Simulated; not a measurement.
Consider the formal exchange of groups at a Te–B bond: `[TeH]B1N[SiH2]1` + `FC1C=N1` → `FC1N=C1[TeH]` + `B1N[SiH2]1`.

Isolated molecules relaxed with PBE0-D4/def2-TZVP; ΔE leaves out vibrations. CBS: MP2 limit from def2 TZ/QZ plus the TZ coupled-cluster correction, frozen cores. DFT in def2-TZVPP. B3LYP here is the variant with VWN-RPA as its local correlation; programs differ in this. HSE06 is defined as in plane-wave codes. Elements past krypton have def2 core potentials. For Te outer-core shells are correlated without core-valence functions, which leaves a few kJ/mol of doubt a bond.

| level | ΔE (kJ/mol) | difference from CCSD(T)/CBS |
| --- | --- | --- |
| LDA (SPW92) | 60.4 | -6.6 |
| PBE-D4 | 57.6 | -9.4 |
| revPBE-D4 | 55.4 | -11.6 |
| BLYP-D4 | 50.3 | -16.7 |
| r2SCAN-D4 | 59.9 | -7.1 |
| B97M-V | 58.0 | -9.0 |
| PBE0-D4 | 65.1 | -1.9 |
| B3LYP-D4 | 57.3 | -9.7 |
| r2SCANh-D4 | 62.7 | -4.3 |
| r2SCAN0-D4 | 66.6 | -0.4 |
| HSE06-D4 | 65.0 | -2.0 |
| BHLYP-D4 | 64.7 | -2.3 |
| CAM-B3LYP-D4 | 60.1 | -6.9 |
| ωB97X-V | 63.0 | -4.0 |
| ωB97M-V | 63.4 | -3.6 |
| B2PLYP | 60.6 | -6.4 |
| PBE-QIDH | 69.3 | 2.3 |
| PBE | 57.1 | -9.9 |
| revPBE | 56.0 | -11.0 |
| BLYP | 49.6 | -17.4 |
| r2SCAN | 59.8 | -7.2 |
| PBE0 | 64.6 | -2.4 |
| B3LYP | 56.4 | -10.6 |
| r2SCAN0 | 66.4 | -0.6 |
| HSE06 | 64.4 | -2.6 |
| BHLYP | 62.9 | -4.1 |
| CAM-B3LYP | 59.4 | -7.6 |
| LC-ωPBE | 67.1 | 0.1 |
| HF/def2-SVP | 78.9 | 11.9 |
| MP2/def2-SVP | 75.6 | 8.6 |
| CCSD/def2-SVP | 76.3 | 9.3 |
| CCSD(T)/def2-SVP | 74.6 | 7.6 |
| MP2/def2-TZVPP | 67.8 | 0.8 |
| SCS-MP2/def2-TZVPP | 64.6 | -2.4 |
| CCSD/def2-TZVPP | 67.1 | 0.1 |
| HF/def2-QZVPP | 67.6 | 0.6 |
| MP2/def2-QZVPP | 68.1 | 1.1 |
| SCS-MP2/def2-QZVPP | 65.0 | -2.0 |
| HF/CBS(def2) | 67.4 | 0.4 |
| MP2/CBS(def2) | 69.0 | 2.0 |
| CCSD(T)/CBS | 67.0 | 0 |

Largest T1 diagnostic among the species: 0.014.

From BLYP to BHLYP (50 % exact exchange), in def2-TZVPP and without D4, ΔE moves by +13.3 kJ/mol. At CCSD(T), def2-SVP lies +7.6 kJ/mol from the extrapolated value and def2-TZVPP −1.2 kJ/mol. Leaving LDA and LC-ωPBE aside and taking each functional with its dispersion term where it has one, the values spread over 19.0 kJ/mol, from BLYP-D4 to PBE-QIDH. LDA lies +3.3 kJ/mol from PBE without D4.

CCSD(T)/CBS has its own doubt, a few kJ/mol and more with outer-core shells, so smaller differences from it don't rank the levels.

Wall-clock times of runs on species here (6 to 8 atoms): revPBE-D4/def2-TZVPP single point (4 runs), 1.1 to 3 s each; PBE0-D4/def2-TZVPP single point (4 runs), 1.4 to 4.1 s each; B3LYP-D4/def2-TZVPP single point (4 runs), 1.9 to 6.5 s each; r2SCAN0-D4/def2-TZVPP single point (4 runs), 2.7 to 7 s each; wB97M-V/def2-TZVPP single point (4 runs), 6 to 17 s each; CCSD(T)/def2-TZVPP single point (4 runs), 13 s to 2.6 min each. They ran on 2 to 4 threads of Arm Neoverse V1 (where recorded). Some hosts were shared, so the times are rough. The program was a development build.
